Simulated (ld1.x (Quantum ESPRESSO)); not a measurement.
**Scattering properties, PAW potential for At**

```json
{"Element": "astatine (At)", "Generator": "ld1.x (Quantum ESPRESSO) 7.5", "Type": "PAW", "Functional": "LDA (PZ)", "Relativity": "scalar-relativistic", "Frozen core": "[Xe] 4f14", "Valence charge": "17", "Reference configuration": "5d10 6s2 6p5", "Partial waves": "6s (bound): rcut 1.40, rcutus 1.95 bohr; 6s channel at -0.65 Ry: rcut 1.40, rcutus 1.95 bohr; 6p (bound): rcut 1.95, rcutus 2.25 bohr; 6p channel at 1.95 Ry: rcut 1.95, rcutus 2.25 bohr; 5d (bound): rcut 0.85, rcutus 1.05 bohr; 5d channel at -0.5 Ry: rcut 0.85, rcutus 1.05 bohr", "Local potential": "all-electron potential smoothed inside 1.35 bohr (lloc = -1)", "Core correction": "Bessel-smoothed model core inside 0.90 bohr", "Augmentation charge": "PSQ, radius 0.75 bohr"}
```

The phase is arctan(r·u′/u) with u = r·R(r), unwrapped; energies in Ry, scanned from -5 to 5 Ry. A pole is an energy at which the radial function vanishes at the test radius. The pseudo phase is shifted by a multiple of π to meet the all-electron one at the reference energy, and phase errors are pseudo minus all-electron; the curves can meet again beyond the range given. Levels narrower than the energy grid can be missing from the lists of poles. n/a: not evaluated, since a narrow level or a reset projector energy made the automatic matching unsafe.

Q: For each channel, where are the poles, and over which energies does the pseudopotential scatter like the atom?

A:

```tsv
channel	radius (bohr)	reference energy (Ry)	poles, all-electron	poles, pseudo	unbroken range about the reference energy with phases within 0.05 rad	phase error 1 Ry above the reference energy (rad)
s	2.46	-1.45	-0.28	-0.28	below 3.7	-0.000
p	2.46	-0.50	1.73	1.73	n/a	n/a
d	2.46	-2.92	-2.83, 4.83	-2.83, 4.82	the whole range	+0.000
```

Note: ghost states, extra bound levels that the all-electron valence spectrum of the same l lacks: s at -239.8 eV, p at -47.1 eV. A true bound ghost makes a file unfit for plane-wave use.

Phases in the d channel:

```tsv
E (Ry)	all-electron	pseudo
-5.00	1.376	1.376
-4.74	1.368	1.368
-4.48	1.360	1.360
-4.22	1.349	1.349
-3.96	1.334	1.334
-3.70	1.313	1.313
-3.44	1.273	1.273
-3.18	1.141	1.141
-2.92	-1.330	-1.330
-2.66	-1.688	-1.688
-2.40	-1.749	-1.749
-2.14	-1.781	-1.780
-1.88	-1.805	-1.805
-1.62	-1.827	-1.827
-1.36	-1.850	-1.850
-1.10	-1.875	-1.875
-0.84	-1.905	-1.905
-0.58	-1.940	-1.940
-0.32	-1.984	-1.984
-0.06	-2.041	-2.041
0.20	-2.119	-2.119
0.46	-2.231	-2.232
0.72	-2.402	-2.402
0.98	-2.671	-2.672
1.24	-3.075	-3.076
1.50	-3.541	-3.542
1.76	-3.911	-3.912
2.02	-4.151	-4.152
2.28	-4.304	-4.305
2.54	-4.406	-4.407
2.80	-4.478	-4.479
3.06	-4.532	-4.532
3.32	-4.574	-4.574
3.58	-4.607	-4.608
3.84	-4.635	-4.636
4.10	-4.659	-4.659
4.36	-4.680	-4.680
4.62	-4.699	-4.699
4.88	-4.716	-4.716
```

The calculation behind this took 2.3 s (wall time) on one thread (processor not recorded).
